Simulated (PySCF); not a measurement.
PBE against CAM-B3LYP for molecules with a metal or metalloid centre: dipole moment.

Values in D, from PySCF. Where two bases are given, the first is that of PBE. CAM-B3LYP is a level with its own limits.

| system | basis | PBE | CAM-B3LYP | PBE − CAM-B3LYP |
|---|---|---|---|---|
| diboron tetrafluoride singlet | def2-TZVP | 0.01 | 0.01 | 0.00 |
| hydrogen telluride singlet | def2-TZVP | 0.17 | 0.18 | 0.00 |
| Cl[SiH2]/C=[CH]/[GeH3] singlet | def2-TZVP | 1.27 | 1.39 | -0.13 |
| Al(H)(F)(Et) singlet | def2-TZVP | 1.86 | 1.88 | -0.02 |
| B(Br)2(NH2) singlet | def2-TZVP | 2.81 | 2.87 | -0.06 |
| Zn(Et)(SH) singlet | def2-TZVP | 1.92 | 1.95 | -0.03 |
| Ga(F)2(GeH3) singlet | def2-TZVP | 3.38 | 3.59 | -0.21 |
| Ge(H)(Me)(OMe)2 singlet | def2-TZVP | 1.95 | 2.14 | -0.19 |
| Ti(Cl)3(NH2) singlet | def2-TZVP | 3.00 | 3.14 | -0.14 |
| Bi(Br)3 singlet | def2-TZVP | 3.20 | 3.57 | -0.37 |
| Mg(OMe)(SiH3) singlet | def2-TZVP | 0.31 | 0.50 | -0.19 |
| Al(Me)(OMe)(OiPr) singlet | def2-SVP | 0.67 | 0.79 | -0.12 |
| OB(O)S[Si](F)(F)F singlet | def2-TZVP | 3.52 | 3.63 | -0.11 |
| Be(F)2 singlet | def2-TZVP | 0.00 | 0.00 | 0.00 |
| Mg(Cl)2 singlet | def2-TZVP | 0.00 | 0.00 | 0.00 |
| In(GeH3)(H)2 singlet | def2-TZVP | 0.27 | 0.32 | -0.05 |
| In(Vi)(OH)(OEt) singlet | def2-TZVP | 0.68 | 0.70 | -0.02 |
| Si(H)(Me)(NH2)2 singlet | def2-TZVP | 1.90 | 1.94 | -0.04 |
| In(Me)(OH)2(SH2) singlet | def2-TZVP | 1.79 | 2.01 | -0.22 |
| Ge(SH)4 singlet | def2-TZVP | 0.00 | 0.00 | 0.00 |
| Ga(Me)2(OSiH3) singlet | def2-TZVP | 2.22 | 2.19 | 0.02 |
| Al(Br)(OH)(NH2) singlet | def2-TZVP | 1.07 | 1.04 | 0.04 |
| Te(Et)(SH) singlet | def2-TZVP | 1.80 | 1.87 | -0.07 |
| Cd(tBu)(OSiH3) singlet | def2-SVP | 4.21 | 4.32 | -0.11 |

The mean difference from CAM-B3LYP is -0.08 D (median -0.05) and the mean absolute one 0.09 D (median 0.05); PBE lies above in 3 and below in 21 of 24 cases. It is closest for Be(F)2 singlet (0.00), Mg(Cl)2 singlet (0.00), Ge(SH)4 singlet (0.00) and furthest off for Bi(Br)3 singlet (-0.37), In(Me)(OH)2(SH2) singlet (-0.22), Ga(F)2(GeH3) singlet (-0.21).
